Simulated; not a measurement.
Basis-set series for `NC[CH](N)[GaH2]`. Charge 0, multiplicity 1. All single points use the PBE0-D4/def2-TZVP geometry. It is one conformer, not always the lowest.

```xyz
14

N    -0.7822    2.0714    0.4496
C     0.3214    1.1634    0.2098
C    -0.0518   -0.1238   -0.4902
N     1.0781   -1.1127   -0.5427
Ga   -0.7324   -1.7393    0.4290
H    -1.2061    2.3485   -0.4278
H    -1.5038    1.5980    0.9817
H     0.7811    0.9283    1.1782
H     1.0857    1.7069   -0.3650
H    -0.4189    0.0587   -1.5008
H     1.3865   -1.3606   -1.4716
H     1.8723   -0.8357    0.0188
H    -1.4235   -2.8511   -0.4278
H    -0.4062   -1.8519    1.9589
```

```
functional       basis  functions  energy (Eh)  HOMO (eV)  LUMO (eV)
   PBE0-D4  def2-TZVPP        298  -2115.56111      -6.44      -0.18
   PBE0-D4  def2-QZVPP        587  -2115.61610      -6.46      -0.39
   ωB97M-V  def2-TZVPP        298  -2115.83257      -8.66       1.35
   ωB97M-V  def2-QZVPP        587  -2115.88596      -8.68       0.87
```

Q: Give the rows for def2-SVP. (An estimate is asked.)

A: the program gave:
| functional | basis | functions | energy (Eh) | HOMO (eV) | LUMO (eV) |
| --- | --- | --- | --- | --- | --- |
| PBE0-D4 | def2-SVP | 133 | -2115.09801 | -6.38 | 0.07 |
| ωB97M-V | def2-SVP | 133 | -2115.36038 | -8.59 | 1.72 |

Positive LUMOs are unbound and depend on the basis. Scalar relativity is left out up to krypton.

Wall times of runs on this molecule (14 atoms): PBE0-D4/def2-SVP single point, 0.7 s; wB97M-V/def2-SVP single point, 2.1 s; B97M-V/def2-TZVPP single point, 4 s; wB97M-V/def2-TZVPP single point, 6.5 s; wB97M-V/def2-QZVPP single point, 11 s; PBE0-D4/def2-TZVP vibrational analysis, 1.8 min. They ran on 4 threads of AMD EPYC 9R45. The hosts were shared, so the times are rough. The program was a development build.
